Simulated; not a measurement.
Basis sets compared for cis-NiBr2(en)2 (C4H16Br2N4Ni). Charge 0, multiplicity 3. Geometry r2SCAN-D4/def2-SVP. The program on 2 threads of AMD EPYC 7R13 on a shared host and a share (18 GiB) of an NVIDIA H100 80GB HBM3; times are rough, and most runs start from earlier orbitals.

```xyz
27

Br   -1.006    2.875   -0.730
Br    2.747    1.355   -0.649
C    -2.110   -0.334   -1.577
C    -0.921   -0.806   -2.407
C     0.663    0.179    2.612
C     1.666   -0.744    1.929
N    -1.704   -0.133   -0.174
N     0.168    0.151   -2.232
N     0.444    1.335    1.747
N     1.203   -1.086    0.571
Ni    0.297    0.721   -0.235
H    -1.901   -0.960    0.393
H    -2.219    0.665    0.212
H    -2.957   -1.034   -1.681
H    -2.430    0.652   -1.953
H    -0.574   -1.793   -2.049
H    -1.233   -0.938   -3.461
H    -0.048    1.059   -2.657
H     1.067   -0.158   -2.603
H     1.277    1.929    1.683
H    -0.338    1.929    2.025
H     1.029    0.442    3.623
H    -0.304   -0.340    2.745
H     2.617   -0.199    1.805
H     1.860   -1.635    2.551
H     0.693   -1.972    0.564
H     2.014   -1.163   -0.050
```

Single mean-field runs in def2-TZVP are fitted with def2-universal-jkfit. Another isomer (triplet) lies 0.57 eV lower at PBE0-D4/def2-TZVP; other spin states weren't run for this one.

Binding counts from free atoms (Br doublet, C triplet, N quartet, Ni triplet, H doublet) in the same basis, without a counterpoise term.

```csv
level,functions,energy (Eh),HOMO (eV),LUMO (eV),binding per atom (eV),wall time
PBE-D4/def2-SVP,287,-7035.3078,-3.73,-2.09,3.89,3.5 s
PBE0-D4/def2-SVP,287,-7035.5509,-5.61,-0.23,3.81,3.9 s
```

Question: Estimate the rows for PBE-D4/def2-TZVP (with forces), PBE0-D4/def2-TZVP.

Answer: 
```json
{"level": "PBE-D4/def2-TZVP (with forces)", "functions": "485", "energy (Eh)": "-7036.5714", "HOMO (eV)": "-4.15", "LUMO (eV)": "-2.64", "binding per atom (eV)": "3.81", "wall time": "5.5 s"}
{"level": "PBE0-D4/def2-TZVP", "functions": "485", "energy (Eh)": "-7036.7940", "HOMO (eV)": "-5.94", "LUMO (eV)": "-0.74", "binding per atom (eV)": "3.75", "wall time": "5.5 s"}
```
